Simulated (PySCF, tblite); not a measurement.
Isomers of C7H14N2, one GFN2-xTB conformer each. Single-point energies are computed at PBE0/pcSseg-1 (PySCF, gas phase, no added dispersion term), electronic only.

Task: Rank them by PBE0/pcSseg-1 energy, lowest first (kJ/mol).
A. `[CH3:1][NH:2][N:3]=[C:4]1[CH2:5][CH2:6][CH2:7][CH2:8][CH2:9]1` with C1–N2–N3–C4 158°, N3–C4–C5–C6 120°, C4–C5–C6–C7 56°, C5–C6–C7–C8 -58°, C6–C7–C8–C9 58°
B. `[CH2:1]=[CH:2][N:3]([CH3:4])[N:5]([CH3:6])[CH:7]1[CH2:8][CH2:9]1` with C1–C2–N3–C4 -10°, C2–N3–N5–C6 -131°, N3–N5–C7–C8 -66°
C. `[CH3:1][CH:2]([CH3:3])[C:4]1=[N:5][N:6]([CH3:7])[CH2:8][CH2:9]1` with C1–C2–C4–N5 115°, C4–N5–N6–C7 151°, N5–N6–C8–C9 -16°, N6–C8–C9–C4 13°, C2–C4–C9–C8 175°
D. `[CH3:1][C:2]1=[N:3][N:4]([CH:5]([CH3:6])[CH3:7])[CH2:8][CH2:9]1` with N3–N4–C5–C6 159°
E. `[CH3:1][CH2:2][CH2:3][CH2:4][N:5]1[CH2:6][CH2:7][CH:8]=[N:9]1` with C1–C2–C3–C4 -179°, C2–C3–C4–N5 -62°, C3–C4–N5–C6 -64°
F. `[CH2:1]=[CH:2]/[C:3]([CH2:4][CH2:5][CH2:6][CH3:7])=[N:8]\[NH2:9]` with C1–C2–C3–C4 2°, C2–C3–C4–C5 178°, C3–C4–C5–C6 177°, C4–C5–C6–C7 180°, C3–N8–N9–H -160° and -22°

Result: D (0.0), A (7.3), C (10.2), E (32.9), F (81.3), B (186.9).

As drawn, the lowest has a C=N bond, which the highest lacks; the highest has a three-membered ring and a C=C bond outside aromatic rings, which the lowest lacks. Neighbours about 10 kJ/mol apart or less (CC1=NN(C(C)C)CC1 and CNN=C1CCCCC1; CNN=C1CCCCC1 and CC(C)C1=NN(C)CC1) can change places with a better method, another conformer or zero-point energy. GFN2-xTB itself gives, in the same order: 0.0, 24.2, 8.9, 29.4, 164.2, 171.0. Both levels put the same isomer lowest; measured from each level's own lowest isomer, the values differ by up to 82.9 kJ/mol (C=C/C(CCCC)=N\N: 164.2 against 81.3).

Task: Which frontier levels, dipoles and rotational constants go with these structures?

Result: 
| SMILES | HOMO (eV, PBE0/pcSseg-1) | LUMO (eV) | dipole (D) | A, B, C (MHz) |
| --- | --- | --- | --- | --- |
| CC1=NN(C(C)C)CC1 | -5.38 | 0.69 | 1.86 | 3379, 1020, 924.9 |
| CNN=C1CCCCC1 | -5.80 | 0.65 | 1.75 | 3680, 911.9, 793.3 |
| CC(C)C1=NN(C)CC1 | -5.51 | 0.65 | 1.85 | 3412, 959.0, 906.6 |
| CCCCN1CCC=N1 | -5.49 | 0.60 | 1.97 | 2852, 980.4, 901.2 |
| C=C/C(CCCC)=N\N | -6.13 | -0.85 | 1.92 | 2502, 785.4, 607.1 |
| C=CN(C)N(C)C1CC1 | -5.64 | 1.28 | 2.01 | 2320, 1264, 1031 |

Task: What happens when harmonic zero-point energies from GFN2-xTB frequencies are added?

Result: 
```
          SMILES  ZPE (kJ/mol)  electronic (kJ/mol)  with ZPE (kJ/mol)
CC1=NN(C(C)C)CC1         529.3                  0.0                0.0
    CNN=C1CCCCC1         535.3                  7.3               13.2
CC(C)C1=NN(C)CC1         529.9                 10.2               10.7
    CCCCN1CCC=N1         532.5                 32.9               36.1
 C=C/C(CCCC)=N\N         524.3                 81.3               76.3
C=CN(C)N(C)C1CC1         522.2                186.9              179.8
```

The zero-point energies span 13.1 kJ/mol. The lowest isomer stays, but the order above it changes.

Wall times with 23 atoms in the input, where recorded: PBE0/pcSseg-1 NMR shielding in PySCF (6 runs), 46 s to 2 min each. They ran on one thread of Arm Neoverse N1 (where recorded). Each time covers all that its run computed. Some hosts were shared with other jobs, which can slow a run.
